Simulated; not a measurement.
Pulling on the Sn1–H4 bond in CH6OSn (SMILES C[O][SnH3]) (multiplicity 1 held, fragments rigid). Energies count from the point at 1.714 Å.
Geometry at that point (charge 0, multiplicity 1):
| atom | x (Å) | y (Å) | z (Å) |
|---|---|---|---|
| Sn | 0.5636 | -0.1421 | 0.0711 |
| O | -1.1091 | 0.8744 | -0.2396 |
| C | -2.3497 | 0.1976 | -0.2304 |
| H | 0.6786 | -1.3329 | -1.1566 |
| H | 1.7766 | 1.0486 | -0.0264 |
| H | 0.4454 | -0.8679 | 1.6196 |
| H | -2.5589 | -0.2801 | 0.7361 |
| H | -2.4122 | -0.5727 | -1.0108 |
| H | -3.1379 | 0.9306 | -0.4194 |

```
level                                   energy at R = 5.485 Å (kcal/mol)  cost
--------------------------------------  --------------------------------  ----
R-HF/def2-SVP                                                     161.39     -
U-HF/def2-SVP                                                      60.22     -
R-MP2/def2-SVP                                                     97.83     -
U-MP2/def2-SVP                                                     72.05     -
R-SCS-MP2/def2-SVP                                                 87.35     -
U-SCS-MP2/def2-SVP                                                 74.46     -
R-CCSD/def2-SVP                                                    85.37     -
U-CCSD/def2-SVP                                                    74.91     -
R-CCSD(T)/def2-SVP                                                 66.29     -
U-CCSD(T)/def2-SVP                                                 74.79     -
CASSCF(2,2)/def2-SVP                                               70.59     -
SC-NEVPT2 on CASSCF(2,2)/def2-SVP                                  72.54    ×1
FIC-NEVPT4(SD) on CASSCF(2,2)/def2-SVP                             74.93    ×1
FIC-MRCISD on CASSCF(2,2)/def2-SVP                                 75.05     -
FIC-MRCISD+Q on CASSCF(2,2)/def2-SVP                               75.60    ×1
```

The rows run from 60.22 (U-HF/def2-SVP) to 161.39 kcal/mol (R-HF/def2-SVP). In def2-SVP the value moves U-HF 60.22, U-MP2 72.05, U-CCSD 74.91, U-CCSD(T) 74.79, a shift of 14.57 from U-HF to U-CCSD(T). With the bond this stretched, restricted coupled cluster breaks down: R-CCSD ends too high (85.37) and R-CCSD(T) too low (66.29), against 74.79 from U-CCSD(T) and 75.60 from FIC-MRCISD+Q, which is a failure of the method on a closed-shell reference and not the bond's true energy.

R- and RO- levels are restricted; in cc, def2 and unpolarised 6-31G sets they are followed outwards from rest. Unrestricted levels (U-) break spin symmetry where that is lower. Active spaces are followed from a long bond inwards. Curves can end on different states.

Frozen-core correlation. Filled d and f shells under p-block atoms count as core.

Doubts at one or more of the structures used: a restricted determinant that unrestricted orbitals would lower (R-HF/def2-SVP, R-MP2/def2-SVP, R-SCS-MP2/def2-SVP, R-CCSD/def2-SVP, R-CCSD(T)/def2-SVP); a spin-contaminated determinant (U-HF/def2-SVP, U-MP2/def2-SVP, U-SCS-MP2/def2-SVP, U-CCSD/def2-SVP, U-CCSD(T)/def2-SVP); other coupled-cluster roots lie near (R-CCSD/def2-SVP, R-CCSD(T)/def2-SVP); T1 above 0.05 (R-CCSD/def2-SVP, R-CCSD(T)/def2-SVP).

Codes used: unnamed code (Gaussian orbitals).  In def2 rows elements past Kr take small-core potentials, without spin–orbit coupling.

Costs are rough ratios of core time to FIC-NEVPT4(SD) on CASSCF(2,2)/def2-SVP (about 5 s over the structures, on one shared machine); a dash marks a level with no comparable run of its own.

The program is an electronic-structure code.
